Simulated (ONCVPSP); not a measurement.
Rn (Z = 86): ONCV pseudisation with BLYP, fully relativistic reference atom.

```
Element                 : radon (Rn)
Generator               : ONCVPSP 4.0.1
Type                    : optimised norm-conserving Vanderbilt (ONCV)
Functional              : BLYP
Relativity              : fully relativistic
Frozen core             : [Kr] 4d10 4f14
Valence charge          : 26
Reference configuration : 5s2 5p6 5d10 6s2 6p4 (charge +2)
Partial waves           : 5s+6s: rc 1.30 bohr, ncon 4, nbas 8, qcut 12 1/bohr, 2 projectors; 5p+6p: rc 1.15 bohr, ncon 5, nbas 9, qcut 11.2 1/bohr, 3 projectors, debl 1.1 Ha; 5d: rc 1.00 bohr, ncon 4, nbas 8, qcut 10.1 1/bohr, 1 projector
Local potential         : polynomial inside 0.90 bohr (lpopt 2, dvloc0 0 Ha)
Core correction         : Teter function, fcfact 3, rcfact 1.5
```

Open shells are filled in proportion to 2j + 1.

Problem. Does the generator finish with these settings?

Solution. Yes, a potential is produced and its reference levels are reproduced.

Problem. Estimate the cutoffs (Ha) at which the residual kinetic energy of the hardest occupied pseudo-wave falls to 1 and 0.1 mHa per electron.

Solution. 56 Ha and 126 Ha.

Problem. What does a ghost test show?

Solution. No bound ghost flagged; GHOST(+) flagged for s at 463.9 eV.

Problem. Tests: 5s2 5p6 5d10 6s2 6p6; 5s2 5p6 5d10 6s2 6p5; 5s2 5p6 5d10 6s2 6p3; 5s2 5p6 5d9 6s2 6p6. Which has the largest error in its energy relative to the reference configuration, and how large is it?

Solution. 5s2 5p6 5d9 6s2 6p6, with -4.0 meV (all-electron minus pseudo) on +20.36 eV.

Run time: the ONCVPSP run behind this took 9.6 s of wall time on one thread (processor not recorded).
